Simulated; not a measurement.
Reactions of C$_{2}$H$_{8}$OSSi, SMILES `OCC[SiH2]S`.

Gas-phase electronic energies from the program, PBE0-D4/def2-TZVP geometries. CCSD(T)/CBS adds triple-zeta CCSD(T) − MP2 to the extrapolated MP2 energy (def2 sets, frozen cores). This one scheme is used for every species. DFT in def2-TZVPP. B3LYP here is the variant with VWN-RPA as its local correlation; programs differ in this. For As outer-core shells are correlated without core-valence functions, which leaves a few kJ/mol of doubt a bond. Scalar relativity is left out up to krypton. One conformer a species, not always the lowest.

| reaction | PBE0-D4 (kJ/mol) | MP2/CBS(def2) (kJ/mol) | B3LYP-D4 (kJ/mol) | ωB97M-V (kJ/mol) | CCSD(T)/CBS(def2) (kJ/mol) |
| --- | --- | --- | --- | --- | --- |
| `OCC[SiH2]S` + arsine → `OCC[AsH2]` + `[SiH3]S` | 40 | 35 | 38 | 41 | 36 |
| `OCC[SiH2]S` + H₂O → `O[SiH2]S` + ethanol | -92 | -94 | -100 | -97 | -95 |
| `OCC[SiH2]S` + H–F → `FC[SiH2]S` + CH₃OH | 83 | 103 | 72 | 80 | 90 |
| `OCC[SiH2]S` + `OCO` → `OCO[SiH2]S` + ethanol | -89 | -97 | -99 | -96 | -96 |
| `OCC[SiH2]S` + `O=CO` → `O=COC[SiH2]S` + CH₃OH | 76 | 81 | 68 | 76 | 75 |
| `OCC[SiH2]S` + `OCS` → `OCS[SiH2]S` + ethanol | -80 | -78 | -78 | -71 | -74 |
| `OCC[SiH2]S` + silanol → `OCCO[SiH3]` + `[SiH3]S` | 79 | 90 | 73 | 78 | 81 |

Largest T1 diagnostic: 0.016, for `O=CO`.

Wall-clock times of runs on species here: PBE0-D4/def2-TZVP vibrational analysis (12 runs), 0.8 s to 3 min each. They ran on 2 to 4 threads of various AMD EPYC, Arm Neoverse and Intel Xeon processors (where recorded). Some shared hosts; development build.
